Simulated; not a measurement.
Task: Lr64+, configuration [Kr] 4d3. All-electron calculation, scalar-relativistic Kohn-Sham, PBEsol, spin-unpolarised, spherical densities, point nucleus. Program: a radial shooting solver on a logarithmic mesh with Libxc functionals. Some entries of the table are withheld. Estimate them.

| orbital | occ. | eigenvalue (eV) | <r^2> (bohr^2) | <r> (bohr) |
|---|---|---|---|---|
| 1s | 2 | -158185.0 | 0.0001856 | 0.01138 |
| 2s | 2 | -34060.88 | 0.002728 | 0.04773 |
| 2p | 6 | -27694.06 | 0.002635 | 0.04629 |
| 3s | 2 | (1) | 0.01721 | (2) |
| 3p | 6 | -9885.552 | 0.01933 | 0.1291 |
| 3d | 10 | -8695.600 | 0.01611 | 0.1177 |
| 4s | 2 | -5460.939 | 0.06824 | 0.2461 |
| 4p | 6 | -4827.390 | 0.07839 | 0.2630 |
| 4d | 3 | -4354.377 | 0.07807 | 0.2612 |

Result: 
(1) 3s eigenvalue (eV): -11625.72
(2) 3s <r> (bohr): 0.1225

Timing: the run behind this took 0.12 s of wall time on one thread (processor not recorded).
